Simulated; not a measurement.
All-electron atom: Pd XXXII in [Ne] 3s2 3p3. Calculated with a radial shooting solver on a logarithmic mesh with Libxc functionals: scalar-relativistic Kohn-Sham, PBE, spin-polarised, spherical densities, finite nucleus; open shells are filled with parallel spins first (spin-orbit coupling, left out, can overturn this in heavy ions); Fermi nuclear charge, rms radius 4.5318 fm.

Local quantities along the radius. ELF = 1/(1 + alpha^2) is the electron localisation function; alpha = (tau - tau_W)/tau_unif compares the Pauli kinetic energy density with that of the uniform gas (summed over spins); r v_xc is r times the local exchange-correlation potential of spin up (hartree bohr). tau is taken from the large components.

r (bohr)    ELF    alpha    r v_xc
0.001217  1.000  0.02105  -0.09858
0.001351  1.000  0.02103   -0.1027
0.001511  1.000  0.02108   -0.1078
0.00169   1.000  0.02122   -0.1137
0.001875  1.000  0.02144   -0.1200
0.002097  1.000  0.02177   -0.1276
0.002346  1.000  0.02221   -0.1361
0.002624  0.999  0.02279   -0.1456
0.002911  0.999  0.02346   -0.1553
0.003256  0.999  0.02434   -0.1669
0.003642  0.999  0.02543   -0.1795
0.004042  0.999  0.02666   -0.1923
0.004521  0.999  0.02825   -0.2072
0.005056  0.999  0.03020   -0.2233
0.00561   0.999  0.03241   -0.2393
0.006275  0.999  0.03530   -0.2577
0.007019  0.998  0.03888   -0.2772
0.007851  0.998  0.04336   -0.2978
0.008711  0.998  0.04855   -0.3178
0.009744  0.997  0.05563   -0.3400
0.0109    0.996  0.06479   -0.3627
0.01209   0.994  0.07583   -0.3840
0.01353   0.992  0.09151   -0.4068
0.01513   0.987   0.1127   -0.4290
0.01679   0.981   0.1396   -0.4487
0.01878   0.969   0.1795   -0.4685
0.021     0.947   0.2362   -0.4863
0.02349   0.909   0.3173   -0.5016
0.02607   0.848   0.4235   -0.5136
0.02916   0.747   0.5824   -0.5239
0.03261   0.613   0.7952   -0.5321
0.03618   0.483    1.034   -0.5383
0.04047   0.374    1.295   -0.5447
0.04527   0.314    1.478   -0.5547
0.05023   0.307    1.504   -0.5739
0.05618   0.349    1.364   -0.6116
0.06284   0.442    1.123   -0.6653
0.07029   0.566   0.8757   -0.7258
0.07799   0.677   0.6906   -0.7792
0.08724   0.767   0.5516   -0.8270
0.09758   0.820   0.4685   -0.8599
0.1083    0.841   0.4353   -0.8736
0.1211    0.832   0.4500   -0.8672
0.1355    0.772   0.5427   -0.8391
0.1503    0.636   0.7571   -0.7994
0.1681    0.399    1.229   -0.7523
0.188     0.213    1.919   -0.6971
0.2103    0.163    2.266   -0.6752
0.2334    0.226    1.851   -0.7676
0.261     0.438    1.134   -0.8991
0.292     0.701   0.6524   -0.9817
0.324     0.840   0.4357    -1.006
0.3624    0.894   0.3448   -0.9750
0.4053    0.899   0.3348   -0.8876
0.4497    0.874   0.3793   -0.7690
0.503     0.801   0.4977   -0.6467
0.5626    0.644   0.7435   -0.5834
0.6293    0.385    1.264   -0.5528
0.6983    0.155    2.338   -0.4842
0.781     0.035    5.228   -0.3611
0.8736    0.005    13.74   -0.2344
0.9694    0.001    39.54   -0.1415
1.084     0.000    149.0  -0.07410

On this mesh the ELF has minima near r = 0.050, 0.21 bohr, which separate the shells, and maxima near 0.11 (0.84), 0.41 (0.90).

Time and hardware: the run behind this took 0.14 s (wall time) on one thread (processor not recorded).
